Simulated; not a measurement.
Harmonic frequencies (cm⁻¹) at PBE0-D4/def2-TZVP from the program: 84, 114, 168, 225, 241, 256, 271, 334, 348, 421, 484, 547, 584, 641, 723, 790, 832, 921, 931, 1063, 1132, 1174, 1188, 1398, 1469, 1478, 1982, 2007, 2614, 2720, 3045, 3118, 3158.

Each molecule was computed in one conformer, which needn't be the lowest.

Problem. Which molecule is it?
A. `FC[SiH]1[AlH][SiH2]1`
B. `CC(Cl)CF`
C. `BS[C](C)(F)[GaH2]`
D. `[AlH2][SiH2][GeH3]`

Solution. C.

Wall-clock times of runs on species here: PBE0-D4/def2-TZVP vibrational analysis (4 runs), 91 s to 7.6 min each. They ran on 2 to 4 threads of various AMD EPYC and Arm Neoverse processors (where recorded), plus one NVIDIA H100 GPU for one of the runs. Some shared hosts and GPUs; development build.
